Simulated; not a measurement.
Gas-phase electronic energies from the program, PBE0-D4/def2-TZVP geometries. CCSD(T)/CBS is the MP2 limit (def2-TZVPP, def2-QZVPP) plus CCSD(T) − MP2 in def2-TZVPP, frozen cores. This one scheme is used for every species. One conformer a species, not always the lowest.

Reaction (formal hydrolysis of a C–Si bond): `OC(F)[SiH3]` + H₂O → `OC(O)F` + SiH₄

```tsv
level	ΔE (kJ/mol)
HF/def2-TZVPP	-30.0
MP2/CBS(def2)	2.1
```

**Question.** What does CCSD(T)/CBS give? (An estimate is asked.)

**Answer.** The program gave: -2.1 kJ/mol. The listed levels differ from it by -27.9, 4.2 kJ/mol.

Largest T1 diagnostic among the species: 0.012.

From BLYP to BHLYP (50 % exact exchange), in def2-TZVPP and without D4, ΔE moves by −10.4 kJ/mol. Leaving LDA and LC-ωPBE aside and taking each functional with its dispersion term where it has one, the values, not all of them listed here, spread over 15.9 kJ/mol, from B97M-V to BLYP-D4. LDA lies −9.9 kJ/mol from PBE without D4. The D4 term adds +4.3 kJ/mol with B3LYP and +2.4 kJ/mol with PBE0; it sums over pairs of atoms, weighted by their polarisabilities, and B3LYP, whose exchange is more repulsive, gets the larger term.

B3LYP here is the variant with VWN-RPA as its local correlation; programs differ in this.

CCSD(T)/CBS has its own doubt, a few kJ/mol and more with outer-core shells, so smaller differences from it don't rank the levels.

Wall times of runs on species here (3 to 9 atoms): BLYP-D4/def2-TZVPP single point (4 runs), 0.2 to 2.5 s each; B97M-V/def2-TZVPP single point (4 runs), 0.55 to 11 s each; PBE0-D4/def2-TZVP relaxation (4 runs), 0.8 to 28 s each; PBE0-D4/def2-TZVP vibrational analysis (4 runs), 0.8 s to 2.2 min each. They ran on 2 threads of Arm Neoverse V1 (where recorded). Some hosts were shared, so the times are rough. The program was a development build.
